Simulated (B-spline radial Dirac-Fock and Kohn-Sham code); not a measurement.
Po: input and output of one calculation

ΔSCF core binding energies without Breit or QED terms, calculated with a radial B-spline solver. Keys: rel is the Hamiltonian (dirac, or spin-free x2c and nr, where L3 and M5 stand for the whole 2p and 3d shells), method is hf or an exchange,correlation pair (spin-unpolarised, also for the hole states), nuc the nuclear model, radius_factor scales its radius, rmax is the box in bohr, h the logarithmic mesh step, order the B-spline order, points the quadrature points per cell, c_factor scales the speed of light, and damp, ndamp, maxit and tol steer the iteration. The run stops when the commutator error falls below 10·tol·max(1, Z/10), or the numerical noise floor, and the energy has settled to about 1e-8 Ha; the virial ratio is −V/T.

Input (task.json):

```json
{"items": [{"Z": 84, "q": 0, "cfg": [[1, 0, 2], [2, 0, 2], [2, 1, 6], [3, 0, 2], [3, 1, 6], [3, 2, 10], [4, 0, 2], [4, 1, 6], [4, 2, 10], [4, 3, 14], [5, 0, 2], [5, 1, 6], [5, 2, 10], [6, 0, 2], [6, 1, 4]], "A": 209, "rrms": 5.5628, "do": "settings", "holes": ["K", "L3", "M5"],
  "settings": [{"rel": "dirac", "method": "b88,", "nuc": "fermi", "radius_factor": 1.0, "rmax": 45.0, "h": 0.3, "order": 8, "points": 10, "c_factor": 1.0, "maxit": 60, "damp": 0.5, "ndamp": 3, "tol": 1e-08}]}]}
```

Command: `python xray2_run.py task.json out`

Ground-state iterations:

```
iter   energy (Ha)        error
   1   -22235.75921188  3.20e+00
   2   -22235.81864818  2.94e-01
   3   -22236.89654433  4.33e-02
   4   -22236.92620831  1.95e-02
   5   -22236.92613878  7.33e-03
   6   -22236.92669531  4.73e-03
   7   -22236.92700947  1.94e-04
   8   -22236.92701036  8.08e-05
   9   -22236.92701059  7.53e-06
  10   -22236.92701059  2.98e-07
```

The ground state converged in 10 iterations, with total energy -22236.92701 Ha, virial ratio 1.85206 and highest orbital energy -4.21 eV. ΔSCF binding energies: K (1s) 93710.1 eV, L3 (2p3/2) 13811.3 eV, M5 (3d5/2) 2669.4 eV.
